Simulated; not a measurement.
Consider the formal exchange of groups at a C–O bond: `[SiH3]COCS` + `CBP` → `CB(P)C[SiH3]` + `OCS`.

Isolated molecules relaxed with PBE0-D4/def2-TZVP; ΔE leaves out vibrations. CBS: MP2 limit from def2 TZ/QZ plus the TZ coupled-cluster correction, frozen cores. DFT in def2-TZVPP. One conformer a species, not always the lowest.

```json
{"level": "CAM-B3LYP-D4", "ΔE (kJ/mol)": "-93.9"}
{"level": "r2SCANh", "ΔE (kJ/mol)": "-100.7"}
```

(1) What does CCSD(T)/CBS give? (Best estimate.)

Largest T1 diagnostic among the species: 0.015.

## Answers

(1) The calculation gave: -104.4 kJ/mol. The listed levels differ from it by 10.5, 3.7 kJ/mol.

In def2-TZVPP, CCSD(T) changes the Hartree–Fock value by −13.7 kJ/mol (the triples alone add −0.5 kJ/mol) and MP2 changes it by −21.7 kJ/mol. At CCSD(T), def2-SVP lies +16.2 kJ/mol from the extrapolated value and def2-TZVPP +3.3 kJ/mol. The D4 term adds −7.2 kJ/mol with B3LYP and −4.0 kJ/mol with PBE0; it sums over pairs of atoms, weighted by their polarisabilities, and B3LYP, whose exchange is more repulsive, gets the larger term.

CCSD(T)/CBS has its own doubt, a few kJ/mol and more with outer-core shells, so smaller differences from it don't rank the levels.

B3LYP here is the variant with VWN-RPA as its local correlation; programs differ in this.

Wall-clock times of runs on species here (7 to 15 atoms): PBE0-D4/def2-TZVPP single point (4 runs), 1.2 to 5 s each; PBE0-D4/def2-TZVP vibrational analysis (4 runs), 35 s to 4.5 min each. They ran on 2 to 4 threads of various Arm Neoverse and Intel Xeon processors. The hosts were shared with other jobs. The program was a development build.
